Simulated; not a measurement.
Reactions of Cl₃H₃OSi₂, SMILES `Cl[SiH2]O[SiH](Cl)Cl`.

Gas-phase electronic energies from the program, PBE0-D4/def2-TZVP geometries. CBS: MP2 limit from def2 TZ/QZ plus the TZ coupled-cluster correction, frozen cores. This one scheme is used for every species. Functionals use def2-TZVPP. def2 core potentials past Kr. For Sn outer-core shells are correlated without core-valence functions, which leaves a few kJ/mol of doubt a bond. Each species was taken in one conformer, which may not be the lowest.

```json
{"reaction": "`Cl[SiH2]O[SiH](Cl)Cl` + `N[SiH](O)Cl` → `N[SiH](Cl)Cl` + `O[SiH](Cl)O[SiH2]Cl`", "CCSD(T)/CBS(def2) (eV)": "-0.06"}
{"reaction": "`Cl[SiH2]O[SiH](Cl)Cl` + `[SH][SnH3]` → `S[SiH](Cl)Cl` + `Cl[SiH2][O][SnH3]`", "CCSD(T)/CBS(def2) (eV)": "0.82"}
{"reaction": "`Cl[SiH2]O[SiH](Cl)Cl` + `CC(=O)O` → `CC(=O)O[SiH2]Cl` + `O[SiH](Cl)Cl`", "CCSD(T)/CBS(def2) (eV)": "?"}
{"reaction": "`Cl[SiH2]O[SiH](Cl)Cl` + H₂S → `S[SiH2]Cl` + `O[SiH](Cl)Cl`", "CCSD(T)/CBS(def2) (eV)": "0.59"}
{"reaction": "`Cl[SiH2]O[SiH](Cl)Cl` + `[NH2][AlH][CH2][SiH3]` → `[NH2][AlH][CH2][SiH2]Cl` + `[SiH3]O[SiH](Cl)Cl`", "CCSD(T)/CBS(def2) (eV)": "?"}
{"reaction": "`Cl[SiH2]O[SiH](Cl)Cl` + `N[SiH](C=O)CO` → `O[SiH](Cl)O[SiH2]Cl` + `N[SiH](C=O)CCl`", "CCSD(T)/CBS(def2) (eV)": "-0.65"}
{"reaction": "`Cl[SiH2]O[SiH](Cl)Cl` + `F[SiH](F)S` → `F[SiH](F)S[SiH2]Cl` + `O[SiH](Cl)Cl`", "CCSD(T)/CBS(def2) (eV)": "?"}
{"reaction": "`Cl[SiH2]O[SiH](Cl)Cl` + `C[SiH2]S[SiH2]F` → `C[SiH2]S[SiH](Cl)Cl` + `F[SiH2]O[SiH2]Cl`", "CCSD(T)/CBS(def2) (eV)": "-0.02"}
{"reaction": "`Cl[SiH2]O[SiH](Cl)Cl` + `C[Si](F)(F)Cl` → `F[Si](F)(Cl)[SiH](Cl)Cl` + `CO[SiH2]Cl`", "CCSD(T)/CBS(def2) (eV)": "2.66"}
{"reaction": "`Cl[SiH2]O[SiH](Cl)Cl` + `CC(=O)O[SiH3]` → `[SiH3]O[SiH](Cl)Cl` + `CC(=O)O[SiH2]Cl`", "CCSD(T)/CBS(def2) (eV)": "0.04"}
```

Task: Fill in the missing values. (An estimate is asked.)

Result: the program gave: `Cl[SiH2]O[SiH](Cl)Cl` + `CC(=O)O` → `CC(=O)O[SiH2]Cl` + `O[SiH](Cl)Cl`: +0.29 eV; `Cl[SiH2]O[SiH](Cl)Cl` + `[NH2][AlH][CH2][SiH3]` → `[NH2][AlH][CH2][SiH2]Cl` + `[SiH3]O[SiH](Cl)Cl`: -0.01 eV; `Cl[SiH2]O[SiH](Cl)Cl` + `F[SiH](F)S` → `F[SiH](F)S[SiH2]Cl` + `O[SiH](Cl)Cl`: +0.53 eV.

Largest T1 diagnostic: 0.015, for `CC(=O)O`.

Wall times of runs on species here (3 to 13 atoms): PBE0-D4/def2-TZVPP single point (26 runs), 0.25 to 8.5 s each on 2 to 4 threads, plus one NVIDIA H100 GPU for 6 of the runs; PBE0-D4/def2-TZVP relaxation (26 runs), 0.6 s to 2.4 min each on 2 to 4 threads, plus one NVIDIA H100 GPU for 6 of the runs; CCSD(T)/def2-TZVPP single point (26 runs), 0.3 s to 5.4 min each on 2 to 4 threads, plus one NVIDIA H100 GPU for 8 of the runs; PBE0-D4/def2-TZVP vibrational analysis (17 runs), 2.9 s to 3.6 min each on 2 to 4 threads. They ran on various AMD EPYC, Arm Neoverse and Intel Xeon processors (where recorded). Some hosts and some GPUs were shared, so the times are rough. The program was a development build.
